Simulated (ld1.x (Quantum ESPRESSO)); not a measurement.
**LDA (PZ) RRKJ dataset for Pm, scalar-relativistic all-electron reference.**

* Element: Pm
* Generator: ld1.x (Quantum ESPRESSO) 7.5
* Type: norm-conserving RRKJ (Kleinman–Bylander form)
* Functional: LDA (PZ)
* Relativity: scalar-relativistic
* Frozen core: [Xe] 4f4
* Valence charge: 3
* Reference configuration: 5d1 6s2 6p0
* Partial waves: 6p (bound, empty): rc 4.20 bohr; 5d (bound): rc 2.70 bohr; 5f channel at 0.35 Ry: rc 3.60 bohr; 6s (bound): rc 2.55 bohr
* Local potential: the s channel
* Core correction: a·sin(br)/r model core inside 2.40 bohr

All-electron outer shells of the reference configuration (LDA (PZ), scalar-relativistic, ld1.x):

```csv
shell,level (eV),outermost node (bohr),outermost maximum (bohr)
5p,-25.43,0.75,1.44
4f,-7.69,–,0.62
6s,-4.08,1.70,3.50
5d,-2.98,0.85,2.07
6p,-1.40,2.03,4.72
```

Task: Is a potential produced?

Result: No. ld1.x (Quantum ESPRESSO) 7.5 stopped with "compute_phi: phi has nodes before r_c": the RRKJ expansion in Bessel functions gave a pseudo-wave with a node inside its radius. Before that it printed "This function has    1 nodes for 0 < r <    4.217".

Time and hardware: the run behind this lasted 0.2 s of wall time on one thread (processor not recorded).
